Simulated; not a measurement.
Charge is removed step by step from the 7s level of Sg, starting from [Rn] 5f14 6d4 7s2. Method: scalar-relativistic Kohn-Sham, PBE, spin-unpolarised, spherical densities, finite nucleus; Fermi nuclear charge, rms radius 5.97 fm (estimated from 0.836 A^(1/3) + 0.57 fm); computed with a radial shooting solver on a logarithmic mesh with Libxc functionals.

removed (e)  E - E(0) (eV)  eigenvalue (eV)  E minus straight line (eV)
0                    0.000           -6.845                       0.000
0.25                 1.909           -8.449                      -0.624
0.5                  4.226          -10.107                      -0.840
0.75                 6.964          -11.814                      -0.636
1                   10.133          -13.563                       0.000

Removing the whole electron costs 10.133 eV by Delta-SCF, against 6.845 eV from minus the eigenvalue at the starting occupation. Slater's transition state (half an electron removed) gives 10.107 eV. Integrating minus the eigenvalue over the occupation (Janak's theorem) gives 10.140 eV. In this scalar-relativistic scheme the density is built from large components alone, so the theorem holds only approximately. The mean slope of the eigenvalue, de/dn, is 6.72 eV per electron.

Timing: 5 timed runs behind this needed 0.25 to 0.26 s of wall time each (median 0.26 s), on one thread (processor not recorded).
